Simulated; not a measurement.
An input meant for Te(CCH)2 (C4H2Te) (charge 0, singlet).

```yaml
crystal:
  periodic: [false, false, false]
  atoms:
    - {symbol: Te, position_ang: [0.098271, 0.019995, -1.771917]}
    - {symbol: C, position_ang: [1.554870, -0.029519, -0.332084]}
    - {symbol: C, position_ang: [2.494388, -0.059944, 0.458183]}
    - {symbol: H, position_ang: [3.309594, -0.086191, 1.168845]}
    - {symbol: C, position_ang: [-1.508617, 0.038953, -0.501170]}
    - {symbol: C, position_ang: [-2.529834, 0.052616, 0.180792]}
    - {symbol: H, position_ang: [-3.418663, 0.064090, 0.797351]}
basis:
  gaussian: {orbitals: def2-SVP}
hamiltonian: {xc: {name: HF}}
correlation: {method: mp2, frozen_orbitals: {Te: 9}}
scf: {omitted_lower_state_checks: [starts]}
output: {forces: true}
```

```sh
$ dft run in.yaml --threads 2 --pin off --events-out ev --progress --plain --max-ram 4352MiB
```

Shortened log:

```
Functional definition: HF
Error: "frozen_orbitals" has no count for C
```

(1) Something in this input is off. What?

## Answers

(1) Frozen orbitals are typed for one element alone, and the program wants a count for each (the count typed has to fit that element's core, too). The input was rejected before any iteration.

Timing: the calculation behind this (7 atoms in its input) lasted 0.05 s of wall time on 2 threads of Arm Neoverse V2. The host was shared with other jobs. The program was a development build.
